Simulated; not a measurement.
The gradient vanishes at this geometry of SiH5.

```xyz
6

Si     0.0000     0.0000     0.0000
H      1.5991     0.0000     0.0000
H      0.4941     1.5207     0.0000
H     -1.2936     0.9399     0.0000
H     -1.2936    -0.9399     0.0000
H      0.4941    -1.5207     0.0000
```
Charge 0, spin multiplicity 2.

Task: Minimum or saddle, according to frozen-core CCSD(T)/def2-TZVP, unrestricted?

Result: Saddle of order 5, 1975i, 1975i, 679i, 679i cm⁻¹. Vibrational wavenumbers (cm⁻¹): 1975i, 1975i, 679i, 679i, 493i, 700, 700, 1320, 1320, 1653, 1653, 1744. The lowest imaginary mode moves mainly H4, H5, H6, H3. Stepping along it and relaxing lowers the energy by 132.1 kcal/mol: it ends as separated H4Si + H (closest contact H2···H3 4.1 Å), SMILES [H].[SiH4], and the point group is then C2v (very flat minimum (lowest mode 15 cm⁻¹; its symmetry is not resolved)). At the final point <S²> of the reference = 0.75. At the first point: <S²> of the reference determinant is 1.88 against 0.75 for a pure state, so the energy is that of a mixture of spin states. At the end point: Which piece holds the spin is not read from the run. At the end point: Distances between the pieces and their soft modes are only loosely converged.
